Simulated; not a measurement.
Consider the formal exchange of groups at the Sb–C bond: `N[CH]([SiH3])[SbH2]` + `C[SiH2]Cl` → `C[SiH](Cl)[SbH2]` + `NC[SiH3]`.

Calculated with an electronic-structure code (gas phase, PBE0-D4/def2-TZVP geometries, no zero-point term in ΔE). CCSD(T)/CBS adds triple-zeta CCSD(T) − MP2 to the extrapolated MP2 energy (def2 sets, frozen cores). Functionals use def2-TZVPP. Elements past krypton have def2 core potentials. For Sb outer-core shells are correlated without core-valence functions, which leaves a few kJ/mol of doubt a bond. Each species was taken in one conformer, which may not be the lowest.

Q: Is it downhill or uphill in electronic energy at CCSD(T)/CBS, and by how much? (Best estimate.)

A: Computed: Downhill: ΔE = -57.3 kJ/mol.

Q: What do these levels give: r2SCAN-D4, PBE0-D4, ωB97M-V, r2SCAN, MP2/def2-TZVPP, SCS-MP2/def2-QZVPP? (Estimate.)

A: The calculation gave: r2SCAN-D4 -62.1, PBE0-D4 -67.3, ωB97M-V -60.3, r2SCAN -62.4, MP2/def2-TZVPP -53.0, SCS-MP2/def2-QZVPP -53.7 kJ/mol.

Largest T1 diagnostic among the species: 0.013.

The D4 term adds +3.0 kJ/mol with B3LYP and +1.3 kJ/mol with PBE0; it sums over pairs of atoms, weighted by their polarisabilities, and B3LYP, whose exchange is more repulsive, gets the larger term. In def2-TZVPP, CCSD(T) changes the Hartree–Fock value by +13.3 kJ/mol (the triples alone add +2.6 kJ/mol) and MP2 changes it by +14.1 kJ/mol.

B3LYP here is the variant with VWN-RPA as its local correlation; programs differ in this.

Wall-clock times of runs on species here (8 to 12 atoms): PBE0-D4/def2-TZVPP single point (4 runs), 1.9 to 4.4 s each; B97M-V/def2-TZVPP single point (3 runs), 7.5 to 12 s each; PBE0-D4/def2-TZVP relaxation (4 runs), 17 to 34 s each; CCSD(T)/def2-TZVPP single point (4 runs), 33 s to 3.7 min each. They ran on 2 to 4 threads of Arm Neoverse V1 or Arm Neoverse V2 (where recorded). Some hosts were shared, so the times are rough. The program was a development build.
